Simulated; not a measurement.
Si8Ge6H20 nanodot, form with Ge on one chosen set of sites (charge 0, multiplicity 1)

Level of theory: the program with PBE0-D3(BJ)/def2-SVP // PBE-D3(BJ)/def2-SVP.

- HOMO = -7.21 eV
- dipole moment = 0.08 D
- LUMO = -1.07 eV
- HOMO–LUMO gap = 6.14 eV
- vertical ionisation energy (Delta-SCF) = 8.34 eV
- total energy = -14785.4617 Ha
- cost = around 70 core-minutes (rough)

Bonds (Å): Ge1–Si2 2.400, Ge1–Si3 2.404, Ge1–Si7 2.402, Ge1–H15 1.560, Si2–Ge4 2.400, Si2–Ge11 2.399, Si2–H16 1.511, Si3–Si5 2.354, Si3–Si12 2.355, Si3–H17 1.512, Ge4–Ge6 2.453, Ge4–Si9 2.401, Ge4–H18 1.560, Si5–Ge6 2.401, Si5–Ge10 2.400, Si5–H19 1.512, Ge6–Si14 2.398, Ge6–H20 1.560, Si7–Si8 2.355, Si7–H21 1.509, Si7–H22 1.509, Si8–Si9 2.355, Si8–Ge10 2.403, Si8–H23 1.512, Si9–H24 1.509, Si9–H25 1.509, Ge10–H26 1.556, Ge10–H27 1.557, Ge11–Ge13 2.450, Ge11–H28 1.557, Ge11–H29 1.557, Si12–Ge13 2.402, Si12–H30 1.509, Si12–H31 1.509, Ge13–Si14 2.399, Ge13–H32 1.560, Si14–H33 1.508, Si14–H34 1.509. Angles (°): Si2–Ge1–Si3 109.8, Si2–Ge1–Si7 109.2, Si2–Ge1–H15 109.2, Si3–Ge1–Si7 110.1, Si3–Ge1–H15 108.6, Si7–Ge1–H15 109.9, Ge1–Si2–Ge4 108.3, Ge1–Si2–Ge11 109.7, Ge1–Si2–H16 108.9, Ge4–Si2–Ge11 110.1, Ge4–Si2–H16 109.3, Ge11–Si2–H16 110.4, Ge1–Si3–Si5 109.5, Ge1–Si3–Si12 110.2, Ge1–Si3–H17 108.4, Si5–Si3–Si12 110.0, Si5–Si3–H17 108.9, Si12–Si3–H17 109.9, Si2–Ge4–Ge6 108.9, Si2–Ge4–Si9 110.2, Si2–Ge4–H18 109.6, Ge6–Ge4–Si9 109.2, Ge6–Ge4–H18 108.8, Si9–Ge4–H18 110.2, Si3–Si5–Ge6 109.7, Si3–Si5–Ge10 109.5, Si3–Si5–H19 109.2, Ge6–Si5–Ge10 109.5, Ge6–Si5–H19 109.1, Ge10–Si5–H19 109.9, Ge4–Ge6–Si5 108.6, Ge4–Ge6–Si14 110.1, Ge4–Ge6–H20 108.6, Si5–Ge6–Si14 109.8, Si5–Ge6–H20 108.9, Si14–Ge6–H20 110.7, Ge1–Si7–Si8 109.6, Ge1–Si7–H21 109.7, Ge1–Si7–H22 109.3, Si8–Si7–H21 109.7, Si8–Si7–H22 110.1, H21–Si7–H22 108.3, Si7–Si8–Si9 109.9, Si7–Si8–Ge10 109.0, Si7–Si8–H23 109.5, Si9–Si8–Ge10 110.0, Si9–Si8–H23 109.3, Ge10–Si8–H23 109.1, Ge4–Si9–Si8 109.7, Ge4–Si9–H24 109.4, Ge4–Si9–H25 109.8, Si8–Si9–H24 109.7, Si8–Si9–H25 109.9, H24–Si9–H25 108.2, Si5–Ge10–Si8 109.8, Si5–Ge10–H26 110.0, Si5–Ge10–H27 110.0, Si8–Ge10–H26 109.7, Si8–Ge10–H27 109.3, H26–Ge10–H27 108.0, Si2–Ge11–Ge13 109.0, Si2–Ge11–H28 110.2, Si2–Ge11–H29 110.6, Ge13–Ge11–H28 109.3, Ge13–Ge11–H29 109.7, H28–Ge11–H29 108.0, Si3–Si12–Ge13 109.7, Si3–Si12–H30 110.0, Si3–Si12–H31 109.9, Ge13–Si12–H30 109.3, Ge13–Si12–H31 109.7, H30–Si12–H31 108.2, Ge11–Ge13–Si12 109.1, Ge11–Ge13–Si14 109.5, Ge11–Ge13–H32 109.2, Si12–Ge13–Si14 109.8, Si12–Ge13–H32 109.4, Si14–Ge13–H32 109.7, Ge6–Si14–Ge13 108.6, Ge6–Si14–H33 110.0, Ge6–Si14–H34 109.9, Ge13–Si14–H33 109.9, Ge13–Si14–H34 110.0, H33–Si14–H34 108.3.
Charge 0, spin multiplicity 1.
